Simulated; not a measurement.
Values are calculated unless marked as measured or tabulated.
Q: Ionisation of the bohrium ion Bh4+, [Rn] 5f14 6d3, to Bh5+, [Rn] 5f14 6d2, under several functionals. Non-relativistic Kohn-Sham, spin-polarised, spherical densities, point nucleus; open shells are filled with parallel spins first (spin-orbit coupling, left out, can overturn this in heavy ions); a radial shooting solver on a logarithmic mesh with Libxc functionals. The NIST Atomic Spectra Database gives 49.0 eV (semi-empirical). Rank these functionals by the error of their Delta-SCF ionisation energy: B86b exchange with PBE correlation; exchange-only PBE; OLYP; LDA (Slater exchange, VWN5 correlation); revPBE; BLYP; LDA (Slater exchange, Perdew-Wang correlation); SCAN; HCTH/407; Tao-Mo meta-GGA.

A: From best to worst: exchange-only PBE 49.855 eV (+0.855); BLYP 50.719 eV (+1.719); Tao-Mo meta-GGA 50.893 eV (+1.893); revPBE 50.895 eV (+1.895); B86b exchange with PBE correlation 50.968 eV (+1.968); OLYP 51.065 eV (+2.065); SCAN 51.071 eV (+2.071); LDA (Slater exchange, Perdew-Wang correlation) 51.150 eV (+2.150); LDA (Slater exchange, VWN5 correlation) 51.161 eV (+2.161); HCTH/407 51.413 eV (+2.413). Relativity is left out here, which matters for elements this heavy. Open shells are spherical and high-spin; term and fine-structure splittings are not resolved.

Time and hardware: 20 timed runs behind this took 0.37 to 0.62 s of wall time each (median 0.4 s), on one thread of Intel Xeon Platinum 8259CL. The hosts were shared with other jobs, which can slow a run.
